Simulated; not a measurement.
Results of a calculation; reference values are marked as such.
Species: the chlorine ion Cl8+. Configuration: [He] 2s2 2p5 (the NIST ground configuration). Level of theory: non-relativistic Kohn-Sham, LDA (Slater exchange, Perdew-Zunger correlation), spin-polarised, spherical densities, point nucleus; open shells are filled with parallel spins first (a radial shooting solver on a logarithmic mesh with Libxc functionals).

Normalised radial functions P(r) = r R(r), r in bohr:

r,1s up
0.005348,0.6649
0.006531,0.7960
0.007914,0.9421
0.009666,1.1170
0.01181,1.3157
0.01431,1.5281
0.01747,1.7690
0.02134,2.0240
0.02586,2.2724
0.03158,2.5203
0.03858,2.7371
0.04674,2.8924
0.05709,2.9721
0.06973,2.9419
0.08449,2.7917
0.1032,2.5055
0.126,2.1049
0.1527,1.6519
0.1865,1.1678
0.2278,0.7350
0.2761,0.4129
0.3372,0.1918
0.4118,0.0726
0.499,0.0227
0.6095,0.0050
0.7444,0.0008
0.902,0.0001
1.102,0.0000
1.346,0.0000

1s up: eigenvalue -2941.6 eV, 0 radial nodes, <r> = 0.0916 bohr, 90 % of the charge inside 0.163 bohr.

Timing: the calculation behind this took 0.04 s of wall time on one thread (processor not recorded).
